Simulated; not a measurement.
Reaction (cleavage of the Si–Si bond): `C[Si]([SiH3])(Cl)Cl` + `[OH][Al]([Cl])[Cl]` → `[SiH3][O][Al]([Cl])[Cl]` + `C[SiH](Cl)Cl`

Isolated molecules relaxed with PBE0-D4/def2-TZVP; ΔE leaves out vibrations. CCSD(T)/CBS adds triple-zeta CCSD(T) − MP2 to the extrapolated MP2 energy (def2 sets, frozen cores). One conformer a species, not always the lowest.

| species | CCSD(T)/CBS(def2) energy (Eh) |
| --- | --- |
| `C[Si]([SiH3])(Cl)Cl` | -1539.49431 |
| `[OH][Al]([Cl])[Cl]` | -1237.55309 |
| `[SiH3][O][Al]([Cl])[Cl]` | -1527.87393 |
| `C[SiH](Cl)Cl` | -1249.21450 |

(1) Work out ΔE.

Largest T1 diagnostic among the species: 0.010.

Results:

(1) ΔE = (-1527.87393) + (-1249.21450) − (-1539.49431) − (-1237.55309) = -0.04103 Eh = -107.7 kJ/mol.

From PBE to PBE0 (25 % exact exchange), in def2-TZVPP and without D4, ΔE moves by −10.9 kJ/mol. The D4 term adds +6.5 kJ/mol with B3LYP and +3.6 kJ/mol with PBE0; it sums over pairs of atoms, weighted by their polarisabilities, and B3LYP, whose exchange is more repulsive, gets the larger term. Leaving LDA and LC-ωPBE aside and taking each functional with its dispersion term where it has one, the values, not all of them listed here, spread over 42.1 kJ/mol, from BHLYP-D4 to revPBE-D4.

B3LYP here is the variant with VWN-RPA as its local correlation; programs differ in this.

Wall times of runs on species here (5 to 11 atoms): LC-wPBE/def2-TZVPP single point, 1.4 s on 4 threads; PBE0-D4/def2-TZVP vibrational analysis (4 runs), 37 s to 3.2 min each on 2 to 4 threads, plus one NVIDIA H100 GPU for one of the runs. They ran on AMD EPYC 7R13 or Arm Neoverse V1 (where recorded). Some hosts and some GPUs were shared, and the program was a development build.
